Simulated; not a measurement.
Species: the platinum ion Pt+. Configuration: [Kr] 4d10 4f14 5s1 5p6 5d9 6p1 (not the ground configuration).

Calculated with a radial shooting solver on a logarithmic mesh with Libxc functionals: Dirac Kohn-Sham, PBE, spin-unpolarised, spherical densities, point nucleus; open shells fill j = l - 1/2 first.

Energy parts (eV):
part                       energy
total                  -501848.11
kinetic                 574367.83
electron-nucleus      -1260877.26
Hartree                 194363.59
exchange-correlation     -9702.28

Orbitals (lengths in bohr, moments of r in powers of bohr; <r^-3> diverges for s and p1/2):
orbital,occ.,eigenvalue (eV),<r^-3>,<r>,<r^4>,<r^2>
1s1/2,2,-78332.58,-,0.01714,4.516e-07,0.0004059
2s1/2,2,-13763.83,-,0.07168,0.00006614,0.006142
2p1/2,2,-13190.54,-,0.05906,0.00003944,0.004356
2p3/2,4,-11461.23,19620,0.06749,0.00006034,0.005546
3s1/2,2,-3245.542,-,0.1865,0.002413,0.03993
3p1/2,2,-2988.658,-,0.1768,0.002110,0.03647
3p3/2,4,-2608.507,4536,0.1923,0.002888,0.04292
3d3/2,4,-2181.632,790.6,0.1676,0.001924,0.03299
3d5/2,6,-2099.714,659.1,0.1723,0.002115,0.03474
4s1/2,2,-710.6283,-,0.4149,0.05473,0.1945
4p1/2,2,-601.6972,-,0.4178,0.05872,0.1989
4p3/2,4,-511.1578,1083,0.4517,0.07977,0.2320
4d3/2,4,-332.9608,168.5,0.4615,0.09667,0.2464
4d5/2,6,-316.1181,137.4,0.4727,0.1061,0.2583
5s1/2,1,-116.7420,-,0.9475,1.474,1.007
4f5/2,6,-88.4281,28.05,0.5107,0.2091,0.3171
4f7/2,8,-84.9602,26.67,0.5179,0.2218,0.3262
5p1/2,2,-81.7197,-,1.025,2.119,1.187
5p3/2,4,-66.3811,180.3,1.121,3.057,1.420
5d3/2,4,-19.7270,16.19,1.513,13.14,2.690
5d5/2,5,-18.1616,12.74,1.570,15.49,2.906
6p1/2,1,-8.8440,-,3.244,232.8,12.02
6p3/2,0,-7.6898,13.27,3.590,343.9,14.69

The highest occupied level is 6p1/2 at -8.844 eV. The density falls to 0.001 e/bohr^3 at r = 4.24 bohr.

Cost: the calculation behind this took 0.18 s (wall time) on one thread of Arm Neoverse V2. The host was shared, so the time is rough.
